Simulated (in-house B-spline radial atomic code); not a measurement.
Radial electron density of the actinium ion Ac²⁺, [Rn] 7s1. Method: Dirac-Hartree-Fock, average of configuration, Fermi nucleus of rms radius 5.66974 fm. Calculated with a B-spline radial code for spherical atoms.

Columns: r (bohr), 4πr²n(r) (electrons per bohr), bar.

```
0.000359      4.4 #
0.000454     6.25 ##
0.000573    8.785 ##
0.000724    12.27 ###
0.000915       17 ####
 0.00116    23.42 ######
 0.00146    31.56 ########
 0.00185    42.25 ###########
 0.00233    55.14 ##############
 0.00295    70.73 ##################
 0.00373       88 #######################
 0.00471    105.5 ############################
 0.00595    121.2 ################################
 0.00752    132.1 ##################################
 0.00951    135.6 ###################################
   0.012    131.6 ##################################
  0.0152    123.4 ################################
  0.0192    119.1 ###############################
  0.0243    126.9 #################################
  0.0306    146.9 ######################################
  0.0387      167 ############################################
  0.0489    168.6 ############################################
  0.0618    149.9 #######################################
  0.0782    136.9 ####################################
  0.0988    150.7 #######################################
   0.125    164.5 ###########################################
   0.158    139.2 ####################################
   0.199    102.8 ###########################
   0.252    104.9 ###########################
   0.318    116.3 ##############################
   0.402    88.45 #######################
   0.508    50.46 #############
   0.642    36.62 ##########
   0.812    30.54 ########
    1.03    19.39 #####
     1.3     11.4 ###
    1.64    7.804 ##
    2.07    4.778 #
    2.62    2.129 #
    3.31   0.8412 
    4.18   0.3799 
    5.28   0.1407 
    6.67  0.02819 
    8.43 0.002398 
    10.7 6.499e-05 
    13.5 5.088e-07
```

On this grid the curve has 4 maxima, near 0.00951, 0.0489, 0.125, 0.318 bohr.

The 6p3/2 radial function P(r) = rR(r), positive near the nucleus, with its small component Q(r) (sign convention: Q ≈ (P' + κP/r)/2c):

```csv
r (bohr),P,Q
0.000915,0.0008441,-0.0001413
0.00146,0.001993,-0.0003343
0.00233,0.004637,-0.0007803
0.00373,0.01059,-0.001791
0.00595,0.02312,-0.003948
0.00951,0.04749,-0.008256
0.0152,0.08763,-0.01579
0.0243,0.1336,-0.02608
0.0387,0.1373,-0.03333
0.0618,0.02026,-0.02533
0.0988,-0.1746,0.002157
0.158,-0.1089,0.01949
0.252,0.2512,8.005e-05
0.402,0.06585,-0.01254
0.642,-0.439,0.003809
1.03,0.1011,0.006565
1.64,0.8178,-0.002529
2.62,0.5615,-0.003192
4.18,0.1148,-0.0006838
6.67,0.005361,-3.069e-05
```

Run time: a run of the calculation behind this needed 2 s (wall time) on one thread (processor not recorded).
